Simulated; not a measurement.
Stretching the Ge1–H3 bond in ClGeH3 (SMILES [Cl][GeH3]) (multiplicity 1 held, fragments rigid). Energies count from the point at 1.533 Å.
Geometry at that point (charge 0, multiplicity 1):
```xyz
5

Ge    -0.68437     0.03164     0.00356
Cl     1.48817    -0.06879    -0.00774
H     -1.06959     1.46669    -0.37373
H     -1.14315    -0.32667     1.42175
H     -1.18623    -0.98290    -1.03035
```

R- and RO- levels are restricted; in cc, def2 and unpolarised 6-31G sets they are followed outwards from rest. Active spaces are followed from a long bond inwards. Levels need not reach the same state.

Cores are frozen in the correlated methods. Filled d and f shells under p-block atoms count as core.

Codes used: unnamed code (Gaussian orbitals). Values without a source in brackets are computed.

R-PBE/def2-TZVPP gives 464.4 kJ/mol for the energy at R = 4.906 Å.

Problem. Where do these levels fall relative to PBE: R-r2SCAN/def2-TZVPP, R-B3LYP/def2-TZVPP, R-wB97X-V/def2-TZVPP, R-MP2/def2-TZVPP, R-CCSD(T)/def2-TZVPP, SC-NEVPT2 on CASSCF(2,2)/def2-TZVPP, FIC-MRCISD+Q on CASSCF(2,2)/def2-TZVPP.

Solution. R-r2SCAN/def2-TZVPP 40.3; R-B3LYP/def2-TZVPP 48.2; R-wB97X-V/def2-TZVPP 184.0; R-MP2/def2-TZVPP 21.3; R-CCSD(T)/def2-TZVPP -136.2; SC-NEVPT2 on CASSCF(2,2)/def2-TZVPP -111.7; FIC-MRCISD+Q on CASSCF(2,2)/def2-TZVPP -96.5 kJ/mol. 4 of 7 lie above PBE; the widest gap is to R-wB97X-V/def2-TZVPP. R-CCSD(T) falls below both multireference levels here: restricted coupled cluster tends to turn over as a bond breaks, so this value is a failure of the method and not the bond's true energy.

Doubts at one or more of the structures used: a restricted determinant that unrestricted orbitals would lower (R-PBE/def2-TZVPP, R-r2SCAN/def2-TZVPP, R-B3LYP/def2-TZVPP, R-wB97X-V/def2-TZVPP, R-MP2/def2-TZVPP, R-CCSD(T)/def2-TZVPP); other coupled-cluster roots lie near (R-CCSD(T)/def2-TZVPP); T1 above 0.05 (R-CCSD(T)/def2-TZVPP).

The program is an electronic-structure code.
